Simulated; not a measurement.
Values are calculated unless marked as measured or tabulated.
Problem. Species: Md II. Configuration: [Rn] 5f14 (not the ground configuration). Level of theory: Dirac Kohn-Sham, B86b exchange with PBE correlation, spin-unpolarised, spherical densities, finite nucleus; Fermi nuclear charge, rms radius 5.89 fm (estimated from 0.836 A^(1/3) + 0.57 fm) (a radial shooting solver on a logarithmic mesh with Libxc functionals). Some entries of the table are withheld. Estimate them.

| orbital | occ. | eigenvalue (eV) | r(max) (bohr) |
|---|---|---|---|
| 1s1/2 | 2 | -145775.3 | 0.006778 |
| 2s1/2 | 2 | -28242.53 | 0.04183 |
| 2p1/2 | 2 | -27369.31 | 0.02891 |
| 2p3/2 | 4 | -21210.06 | 0.03909 |
| 3s1/2 | 2 | -7332.621 | 0.1188 |
| 3p1/2 | 2 | -6922.300 | 0.1092 |
| 3p3/2 | 4 | -5468.857 | 0.1292 |
| 3d3/2 | 4 | (1) | 0.09855 |
| 3d5/2 | 6 | (2) | 0.1037 |
| 4s1/2 | 2 | -1963.477 | 0.2633 |
| 4p1/2 | 2 | -1770.969 | (3) |
| 4p3/2 | 4 | -1374.692 | (4) |
| 4d3/2 | 4 | -1071.007 | 0.2824 |
| 4d5/2 | 6 | -1001.062 | 0.2927 |
| 4f5/2 | 6 | -600.8872 | 0.2438 |
| 4f7/2 | 8 | -581.3427 | 0.2482 |
| 5s1/2 | 2 | -451.7406 | 0.5346 |
| 5p1/2 | 2 | -371.5239 | 0.5446 |
| 5p3/2 | 4 | -268.1855 | 0.6192 |
| 5d3/2 | 4 | -150.8670 | 0.6540 |
| 5d5/2 | 6 | -135.6735 | 0.6773 |
| 6s1/2 | 2 | -63.3065 | 1.125 |
| 6p1/2 | 2 | -39.8064 | (5) |
| 6p3/2 | 4 | -25.0010 | (6) |
| 5f5/2 | 6 | -8.1014 | 0.8003 |
| 5f7/2 | 8 | -6.0693 | 0.8186 |

Solution. 
(1) 3d3/2 eigenvalue (eV): -4823.059
(2) 3d5/2 eigenvalue (eV): -4546.014
(3) 4p1/2 r(max) (bohr): 0.2583
(4) 4p3/2 r(max) (bohr): 0.2959
(5) 6p1/2 r(max) (bohr): 1.221
(6) 6p3/2 r(max) (bohr): 1.457

Run time: the run behind this took 0.19 s of wall time on one thread (processor not recorded).
